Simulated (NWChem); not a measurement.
System meant: C$_{2}$H$_{6}$BN; SMILES of its parts B.CC#N

Input file for NWChem:

```
start job
memory heap 200 mb stack 900 mb global 1100 mb
geometry units angstroms noautoz
  B      1.927880     0.131022     0.887045
  H      2.391714    -1.010945     0.864996
  H      2.581824     0.915008     0.196048
  H      1.762877     0.545860     2.035982
  C     -1.819027    -0.123375    -0.836927
  C     -0.505009    -0.027172    -0.231239
  N      0.552194     0.044447     0.255928
  H     -2.131616    -1.184678    -0.910742
  H     -1.808240     0.312985    -1.856257
  H     -2.566718     0.423009    -0.227228
end
basis spherical
  B library def2-svp
  H library def2-svp
  C library def2-svp
  N library def2-svp
end
dft
  odft
  mult 2
  xc b3lyp
  iterations 150
  mulliken
end
task dft energy
```

End of the output:

```
 ==============================================================================
                                 internuclear angles
 ------------------------------------------------------------------------------
        center 1       |       center 2       |       center 3       |  degrees
 ------------------------------------------------------------------------------
    2 H                |   1 B                |   3 H                |   112.30
    2 H                |   1 B                |   4 H                |   112.26
    2 H                |   1 B                |   7 N                |   106.32
    3 H                |   1 B                |   4 H                |   112.30
    3 H                |   1 B                |   7 N                |   106.52
    4 H                |   1 B                |   7 N                |   106.61
    6 C                |   5 C                |   8 H                |   110.29
    6 C                |   5 C                |   9 H                |   110.43
    6 C                |   5 C                |  10 H                |   110.41
    8 H                |   5 C                |   9 H                |   108.55
    8 H                |   5 C                |  10 H                |   108.55
    9 H                |   5 C                |  10 H                |   108.55
    5 C                |   6 C                |   7 N                |   179.72
    1 B                |   7 N                |   6 C                |   179.73
 ------------------------------------------------------------------------------
                            number of included internuclear angles:         14
 ==============================================================================

 Summary of "ao basis" -> "" (spherical)
 ------------------------------------------------------------------------------
       Tag                 Description            Shells   Functions and Types
 ---------------- ------------------------------  ------  ---------------------
 B                          def2-svp                 6       14   3s2p1d
 H                          def2-svp                 3        5   2s1p
 C                          def2-svp                 6       14   3s2p1d
 N                          def2-svp                 6       14   3s2p1d

                                 NWChem DFT Module
                                 -----------------

 Summary of "ao basis" -> "ao basis" (spherical)
 ------------------------------------------------------------------------------
       Tag                 Description            Shells   Functions and Types
 ---------------- ------------------------------  ------  ---------------------
 B                          def2-svp                 6       14   3s2p1d
 H                          def2-svp                 3        5   2s1p
 C                          def2-svp                 6       14   3s2p1d
 N                          def2-svp                 6       14   3s2p1d

  number of electrons :                   30
  multiplicity        :                    2
 ------------------------------------------------------------------------
  no. of electrons and multiplicity not compatible                  30
 ------------------------------------------------------------------------
 ------------------------------------------------------------------------
  current input line :
    28: task dft energy
 ------------------------------------------------------------------------
 ------------------------------------------------------------------------
 There is an error in the input file
 ------------------------------------------------------------------------
 For more information see the NWChem manual at https://nwchemgit.github.io

0: no. of electrons and multiplicity not compatible:Received an Error in Communication
```

Problem. Can this run be used? If not, why, and what is the fix?

Solution. The program refused the input. Cause: the multiplicity doesn't fit the number of electrons (an even count wants an odd multiplicity, and the reverse). This input runs:
```
start job
memory heap 200 mb stack 900 mb global 1100 mb
geometry units angstroms noautoz
  B      1.927880     0.131022     0.887045
  H      2.391714    -1.010945     0.864996
  H      2.581824     0.915008     0.196048
  H      1.762877     0.545860     2.035982
  C     -1.819027    -0.123375    -0.836927
  C     -0.505009    -0.027172    -0.231239
  N      0.552194     0.044447     0.255928
  H     -2.131616    -1.184678    -0.910742
  H     -1.808240     0.312985    -1.856257
  H     -2.566718     0.423009    -0.227228
end
basis spherical
  * library def2-svp
end
dft
  xc b3lyp
  iterations 150
  mulliken
end
task dft energy
```
It converges to -159.28634 Ha (B3LYP/def2-SVP).
